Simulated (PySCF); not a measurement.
The scaffold acetyl-X carries different groups X. Isolated molecules, 0 K electronic values unless said otherwise. One relaxed conformer stands for each flexible species; it need not be the lowest. Strings in code marks are SMILES.

Calculation: TPSSh-D3(BJ)/def2-TZVP // B3LYP-D3(BJ)/def2-TZVP (PySCF). Delta-SCF ions had no search for a lower state. Excitations are Tamm–Dancoff values on a coarser integration grid. The basis has no diffuse functions, so Rydberg states are missing or too high.

```json
[
 {"species": "X = cyano (`CC(=O)C#N`)", "vertical ionisation energy (Delta-SCF) (eV)": "10.90", "T1 excitation (TDA) (eV)": "3.36"},
 {"species": "X = formyl (`CC(=O)C=O` (O–C–C–O torsion 180°))", "vertical ionisation energy (Delta-SCF) (eV)": "9.56", "T1 excitation (TDA) (eV)": "2.02"},
 {"species": "X = silyl (`CC(=O)[SiH3]`)", "vertical ionisation energy (Delta-SCF) (eV)": "8.96", "T1 excitation (TDA) (eV)": "2.86"},
 {"species": "X = mercapto", "vertical ionisation energy (Delta-SCF) (eV)": "9.77", "T1 excitation (TDA) (eV)": "4.26"},
 {"species": "X = methylthio (`CSC(C)=O` (C–S–C–O torsion 0°))", "vertical ionisation energy (Delta-SCF) (eV)": "9.38", "T1 excitation (TDA) (eV)": "4.38"},
 {"species": "X = vinyl (`C=CC(C)=O` (C–C–C–O torsion 0°))", "vertical ionisation energy (Delta-SCF) (eV)": "9.31", "T1 excitation (TDA) (eV)": "3.10"},
 {"species": "X = ethynyl (`C#CC(=O)C`)", "vertical ionisation energy (Delta-SCF) (eV)": "9.87", "T1 excitation (TDA) (eV)": "3.33"},
 {"species": "X = boryl (`CC(=O)B`)", "vertical ionisation energy (Delta-SCF) (eV)": "9.70", "T1 excitation (TDA) (eV)": "3.72"},
 {"species": "X = germyl", "vertical ionisation energy (Delta-SCF) (eV)": "8.85", "T1 excitation (TDA) (eV)": "3.05"},
 {"species": "X = isocyano (`[C-]#[N+]C(C)=O`)", "vertical ionisation energy (Delta-SCF) (eV)": "10.82", "T1 excitation (TDA) (eV)": "3.90"},
 {"species": "X = siloxy (`[SiH3]OC(=O)C` (O–C–O–Si torsion 0°))", "vertical ionisation energy (Delta-SCF) (eV)": "10.36", "T1 excitation (TDA) (eV)": "5.25"},
 {"species": "X = thioformyl (`C(C(=O)C)=S` (O–C–C–S torsion 180°))", "vertical ionisation energy (Delta-SCF) (eV)": "8.99", "T1 excitation (TDA) (eV)": "1.18"}
]
```
